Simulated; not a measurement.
Reaction (formal exchange of groups at a C–C bond): `CCC(N)CN` + `FBF` → `CCB(F)F` + `NCCN`

Calculated with an electronic-structure code (gas phase, PBE0-D4/def2-TZVP geometries, no zero-point term in ΔE). CBS: MP2 limit from def2 TZ/QZ plus the TZ coupled-cluster correction, frozen cores. This one scheme is used for every species. Functionals use def2-TZVPP. B3LYP here is the variant with VWN-RPA as its local correlation; programs differ in this. Each species was taken in one conformer, which may not be the lowest.

Q: Is it downhill or uphill in electronic energy at CCSD(T)/CBS, and by how much? (An estimate is asked.)

A: The calculation gave: Downhill: ΔE = -0.33 eV.

Q: What do these levels give: PBE-D4, BLYP-D4, BHLYP-D4, BLYP, B3LYP, MP2/def2-SVP? (Estimate.)

A: Computed: PBE-D4 -0.39, BLYP-D4 -0.37, BHLYP-D4 -0.40, BLYP -0.47, B3LYP -0.46, MP2/def2-SVP -0.25 eV.

Largest T1 diagnostic among the species: 0.013.

In def2-TZVPP, CCSD(T) changes the Hartree–Fock value by +0.13 eV (the triples alone add +0.03 eV) and MP2 changes it by +0.17 eV. The D4 term adds +0.08 eV with B3LYP and +0.05 eV with PBE0; it sums over pairs of atoms, weighted by their polarisabilities, and B3LYP, whose exchange is more repulsive, gets the larger term.

Wall-clock times of runs on species here: PBE0-D4/def2-TZVP vibrational analysis (3 runs), 14 s to 1.8 min each. They ran on 2 to 4 threads of Arm Neoverse V1 (where recorded). Some shared hosts; development build.
